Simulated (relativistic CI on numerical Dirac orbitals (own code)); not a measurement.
**Line list: Electric-dipole lines, Fm XXVIII**

These numbers are calculated, not measured: Dirac-Coulomb-Breit CI, separate exchange-only KLI orbitals for each configuration, a model potential for QED, unscaled Slater integrals (own radial code, finite nucleus).

Configurations in the expansion (outside the closed core [Kr] 4d10 4f14): 5s2 5p6 5d5, 5s2 5p6 5d4 5f, 5s2 5p5 5d6, 5s2 5p6 5d4 6p, 5s2 5p6 5d3 5f 6s, 5s2 5p6 5d3 6s 6p, 5s2 5p6 5d3 6s2, 5s2 5p6 5d2 5f 6s2, 5s2 5p6 5d2 6s2 6p, 5p6 5d7, 5p5 5d8. Double excitations out of closed p, d and f shells are left out; levels of such configurations are missing from the list, as are those of other unlisted configurations, and high levels can miss mixing partners.

| λ vac (Å) | Lower | Upper | A (s⁻¹) | E lower (eV) | E upper (eV) |
| --- | --- | --- | --- | --- | --- |
| 72.388 | 5s2 5p6 5d5 4G_7/2 [3] | 5s2 5p6 5d4 5f 2H°_9/2 [188] | 2.92e+10 | 17.999 | 189.276 |
| 72.695 | 5s2 5p6 5d5 2H_11/2 [5] | 5s2 5p6 5d4 5f 2H°_9/2 [188] | 3.42e+10 | 18.721 | 189.276 |
| 74.816 | 5s2 5p6 5d5 6S_5/2 [2] | 5s2 5p6 5d4 5f 2F°_7/2 [135] | 6.86e+10 | 14.524 | 180.243 |
| 75.587 | 5s2 5p6 5d5 6S_5/2 [2] | 5s2 5p6 5d4 5f 4D°_7/2 [125] | 8.25e+10 | 14.524 | 178.552 |
| 75.998 | 5s2 5p6 5d5 2H_11/2 [5] | 5s2 5p6 5d4 5f 2H°_11/2 [145] | 3.09e+10 | 18.721 | 181.863 |
| 76.418 | 5s2 5p6 5d5 4G_7/2 [3] | 5s2 5p6 5d4 5f 2F°_7/2 [135] | 3.92e+10 | 17.999 | 180.243 |
| 76.590 | 5s2 5p6 5d5 2G_9/2 [6] | 5s2 5p6 5d4 5f 2H°_11/2 [145] | 8.83e+10 | 19.983 | 181.863 |
| 76.827 | 5s2 5p6 5d5 2H_11/2 [5] | 5s2 5p5 5d6 2G°_9/2 [133] | 5.40e+10 | 18.721 | 180.103 |
| 76.875 | 5s2 5p6 5d5 4D_3/2 [4] | 5s2 5p6 5d4 5f 2P°_3/2 [130] | 7.76e+10 | 18.363 | 179.644 |
| 76.882 | 5s2 5p6 5d5 6S_5/2 [2] | 5s2 5p6 5d4 5f 4P°_5/2 [111] | 7.27e+10 | 14.524 | 175.789 |
| 77.037 | 5s2 5p6 5d5 6S_5/2 [2] | 5s2 5p6 5d4 5f 6D°_7/2 [109] | 3.49e+10 | 14.524 | 175.466 |
| 77.086 | 5s2 5p6 5d5 4D_3/2 [4] | 5s2 5p6 5d4 5f 6F°_5/2 [128] | 8.12e+10 | 18.363 | 179.202 |
| 77.223 | 5s2 5p6 5d5 4G_7/2 [3] | 5s2 5p6 5d4 5f 4D°_7/2 [125] | 6.38e+10 | 17.999 | 178.552 |
| 77.485 | 5s2 5p6 5d5 2F_7/2 [9] | 5s2 5p6 5d4 5f 2G°_7/2 [147] | 8.07e+10 | 22.194 | 182.204 |
| 77.486 | 5s2 5p6 5d5 2H_11/2 [5] | 5s2 5p6 5d4 5f 2K°_13/2 [126] | 1.24e+11 | 18.721 | 178.731 |
| 77.811 | 5s2 5p6 5d5 2D_5/2 [7] | 5s2 5p6 5d4 5f 2F°_7/2 [135] | 6.45e+10 | 20.903 | 180.243 |
| 77.830 | 5s2 5p6 5d5 4G_7/2 [3] | 5s2 5p6 5d4 5f 4G°_9/2 [118] | 3.02e+10 | 17.999 | 177.301 |
| 78.008 | 5s2 5p6 5d5 2F_7/2 [9] | 5s2 5p6 5d4 5f 4P°_5/2 [140] | 6.76e+10 | 22.194 | 181.132 |
| 78.059 | 5s2 5p6 5d5 2H_11/2 [5] | 5s2 5p6 5d4 5f 4G°_11/2 [121] | 2.38e+10 | 18.721 | 177.555 |
| 78.105 | 5s2 5p6 5d5 2D_5/2 [7] | 5s2 5p6 5d4 5f 2P°_3/2 [130] | 9.57e+10 | 20.903 | 179.644 |
| 78.190 | 5s2 5p6 5d5 2G_9/2 [6] | 5s2 5p6 5d4 5f 4D°_7/2 [125] | 4.99e+10 | 19.983 | 178.552 |
| 78.213 | 5s2 5p6 5d5 4P_5/2 [1] | 5s2 5p6 5d4 5f 4G°_7/2 [54] | 9.99e+10 | 0.000 | 158.522 |
| 78.536 | 5s2 5p6 5d5 2H_11/2 [5] | 5s2 5p6 5d4 5f 2H°_11/2 [115] | 7.45e+10 | 18.721 | 176.592 |
| 78.575 | 5s2 5p6 5d5 4G_7/2 [3] | 5s2 5p6 5d4 5f 4P°_5/2 [111] | 7.69e+10 | 17.999 | 175.789 |
| 78.812 | 5s2 5p6 5d5 2G_9/2 [6] | 5s2 5p6 5d4 5f 4G°_9/2 [118] | 3.23e+10 | 19.983 | 177.301 |
| 79.741 | 5s2 5p6 5d5 2G_9/2 [6] | 5s2 5p6 5d4 5f 6D°_7/2 [109] | 1.27e+11 | 19.983 | 175.466 |
| 79.833 | 5s2 5p6 5d5 2H_11/2 [5] | 5s2 5p6 5d4 5f 4H°_9/2 [104] | 9.26e+10 | 18.721 | 174.026 |
| 80.618 | 5s2 5p6 5d5 2D_5/2 [7] | 5s2 5p6 5d4 5f 4D°_3/2 [106] | 9.86e+10 | 20.903 | 174.696 |
| 80.768 | 5s2 5p6 5d5 2I_13/2 [16] | 5s2 5p6 5d4 5f 2I°_11/2 [198] | 4.82e+10 | 36.975 | 190.482 |
| 80.820 | 5s2 5p6 5d5 4G_7/2 [3] | 5s2 5p5 5d6 4P°_5/2 [94] | 1.03e+11 | 17.999 | 171.406 |
| 81.033 | 5s2 5p6 5d5 2G_9/2 [6] | 5s2 5p6 5d4 5f 4H°_7/2 [101] | 7.24e+10 | 19.983 | 172.988 |
| 81.053 | 5s2 5p6 5d5 4P_5/2 [1] | 5s2 5p6 5d4 5f 4G°_5/2 [47] | 9.64e+10 | 0.000 | 152.968 |
| 81.131 | 5s2 5p6 5d5 2H_11/2 [5] | 5s2 5p6 5d4 5f 4F°_9/2 [96] | 5.84e+10 | 18.721 | 171.540 |
| 82.037 | 5s2 5p6 5d5 2H_11/2 [5] | 5s2 5p5 5d6 2H°_11/2 [89] | 4.12e+10 | 18.721 | 169.854 |
| 82.189 | 5s2 5p6 5d5 4P_5/2 [1] | 5s2 5p5 5d6 2P°_3/2 [46] | 6.19e+10 | 0.000 | 150.853 |
| 82.496 | 5s2 5p6 5d5 6S_5/2 [2] | 5s2 5p5 5d6 6P°_3/2 [72] | 7.01e+10 | 14.524 | 164.816 |
| 82.691 | 5s2 5p6 5d5 4P_5/2 [1] | 5s2 5p5 5d6 2P°_3/2 [45] | 9.68e+10 | 0.000 | 149.937 |
| 83.207 | 5s2 5p6 5d5 2H_11/2 [5] | 5s2 5p5 5d6 2G°_9/2 [79] | 4.68e+10 | 18.721 | 167.729 |
| 83.491 | 5s2 5p6 5d5 4P_5/2 [1] | 5s2 5p5 5d6 4D°_7/2 [44] | 3.01e+10 | 0.000 | 148.499 |
| 84.285 | 5s2 5p6 5d5 4P_5/2 [1] | 5s2 5p5 5d6 2D°_5/2 [43] | 6.62e+10 | 0.000 | 147.101 |
| 84.731 | 5s2 5p6 5d5 2H_11/2 [5] | 5s2 5p5 5d6 2H°_11/2 [73] | 3.69e+10 | 18.721 | 165.049 |
| 84.998 | 5s2 5p6 5d5 6S_5/2 [2] | 5s2 5p5 5d6 2F°_5/2 [57] | 5.71e+10 | 14.524 | 160.391 |
| 85.086 | 5s2 5p6 5d5 4G_7/2 [3] | 5s2 5p5 5d6 2F°_7/2 [67] | 3.94e+10 | 17.999 | 163.715 |
| 85.356 | 5s2 5p6 5d5 2I_11/2 [13] | 5s2 5p5 5d6 2I°_11/2 [136] | 3.33e+10 | 35.230 | 180.486 |
| 85.658 | 5s2 5p6 5d5 2I_13/2 [16] | 5s2 5p5 5d6 2I°_13/2 [144] | 4.06e+10 | 36.975 | 181.718 |

Terms are leading LS components. Brackets give the number of a level in order of energy, since labels repeat. The list gives strong lines, with weight on those to low levels, without lines whose two gauges differ by over a factor of 2.5, among the lowest 200 of 1569 levels, so that lines to higher ones, which can be the strongest, are missing. Levels whose partners in the same complex of configurations lie outside the list can be far off, and so can their lines. Rates are taken at the computed energies, electric ones in the length gauge.

At this charge energies of transitions that change n are usually good to better than 1 %, and those within a shell (Δn = 0) to a few per cent. Terms inside the open d or f shell come out 10 to 20 % too wide with unscaled integrals.

LS names give the leading component of a level, which can be under half, so a name can repeat, a term be missing and a line seem to break the LS rules.

Timing: the calculation behind this took 1.2 s (wall time) on one thread of Arm Neoverse V2. The host was shared with other jobs.
